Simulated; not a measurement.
Valence configurations of Rn III. Calculated with a radial shooting solver on a logarithmic mesh with Libxc functionals: scalar-relativistic Kohn-Sham, LDA (Slater exchange, Perdew-Wang correlation), spin-unpolarised, spherical densities, point nucleus. Energies are relative to [Hg] 6p4; eigenvalues in eV.

| valence | E (eV) | e(4f) | e(5d) | e(6p) | e(6s) |
|---|---|---|---|---|---|
| [Hg] 6p4 | 0.000 | -237.10 | -66.214 | -25.209 | -40.876 |
| [Xe] 4f14 5d9 6s2 6p5 | 42.830 | -244.36 | -71.389 | -26.688 | -43.206 |
| [Xe] 4f14 5d9.5 6s2 6p4.5 | 20.953 | -240.72 | -68.809 | -25.955 | -42.051 |
| [Xe] 4f13 5d10 6s2 6p5 | 222.40 | -260.00 | -73.742 | -26.904 | -43.626 |
| [Xe] 4f14 5d10 6s1 6p5 | 15.804 | -238.89 | -67.809 | -25.947 | -41.891 |
| [Xe] 4f14 5d10 6p6 | 31.882 | -240.64 | -69.361 | -26.656 | - |
| [Xe] 4f13 5d10 6s1 6p6 | 239.25 | -261.75 | -75.294 | -27.612 | -44.600 |
| [Xe] 4f14 5d10 6s1.5 6p4.5 | 7.867 | -238.00 | -67.017 | -25.582 | -41.388 |
| [Xe] 4f13 5d10 6s1.5 6p5.5 | 230.79 | -260.88 | -74.523 | -27.261 | -44.117 |

NIST lists [Hg] 6p4 as the ground configuration; this level of theory agrees among the configurations tried. The energies are those of spherical spin-averaged densities, not of single terms.

Timing: 9 timed runs behind this took 0.21 to 0.23 s of wall time each (median 0.23 s), on one thread of Arm Neoverse N1. The hosts were shared with other jobs, which can slow a run.
